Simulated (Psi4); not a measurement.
H9Si4, charge +1, singlet, geometry from GFN2-xTB (a state made from the parent by changing its charge). Base run: CCSD(T)/STO-3G (Psi4).

Input for Psi4:
```
memory 2 GB

molecule mol {
1 1
  Si   -0.680830    2.288759   -0.024943
  Si   -0.003416   -0.000276    0.006874
  Si    2.289218   -0.559697    0.367012
  Si   -1.607299   -1.730174   -0.345911
  H    -0.053327    2.901158   -1.196595
  H    -0.211639    2.904555    1.216911
  H    -2.140147    2.360888   -0.120085
  H     3.100395    0.266492   -0.527761
  H     2.488317   -1.981716    0.080275
  H     2.574583   -0.265894    1.771849
  H    -1.136565   -2.952002    0.308225
  H    -1.700609   -1.908649   -1.795055
  H    -2.888426   -1.305401    0.219791
}

set basis sto-3g
set reference rhf

energy('ccsd(t)')
print_variables()
```

Each row names what was changed in the base input (with any setting that the change needs).

```json
[
 {"change": "base", "ΔE vs base (mEh)": "0.000", "MP2 correlation (Eh)": "-0.16320", "basis functions": "45", "outcome": "converged"},
 {"change": "method = cepa(1)", "ΔE vs base (mEh)": "-", "MP2 correlation (Eh)": "-", "basis functions": "45", "outcome": "stopped with an error"},
 {"change": "method = omp2", "ΔE vs base (mEh)": "66.432", "MP2 correlation (Eh)": "-0.16315", "basis functions": "45", "outcome": "converged"},
 {"change": "scf_type = pk; mp2_type = conv", "ΔE vs base (mEh)": "0.000", "MP2 correlation (Eh)": "-0.16320", "basis functions": "45", "outcome": "converged"},
 {"change": "method = mp2.5", "ΔE vs base (mEh)": "45.364", "MP2 correlation (Eh)": "-0.16315", "basis functions": "45", "outcome": "converged"},
 {"change": "method = qcisd(t)", "ΔE vs base (mEh)": "-", "MP2 correlation (Eh)": "-", "basis functions": "45", "outcome": "stopped with an error"},
 {"change": "method = ccsd", "ΔE vs base (mEh)": "2.818", "MP2 correlation (Eh)": "-0.16320", "basis functions": "45", "outcome": "converged"},
 {"change": "method = dlpno-mp2", "ΔE vs base (mEh)": "67.309", "MP2 correlation (Eh)": "-0.16312", "basis functions": "45", "outcome": "converged"},
 {"change": "freeze_core = on", "ΔE vs base (mEh)": "12.717", "MP2 correlation (Eh)": "-0.14946", "basis functions": "45", "outcome": "converged"},
 {"change": "method = lccd", "ΔE vs base (mEh)": "-", "MP2 correlation (Eh)": "-", "basis functions": "45", "outcome": "stopped with an error"}
]
```

- method = cepa(1): ended with `Fatal Error: ndocc must be less than nvirt`
- method = qcisd(t): ended with `Fatal Error: ndocc must be less than nvirt`
- method = lccd: ended with `Fatal Error: ndocc must be less than nvirt`
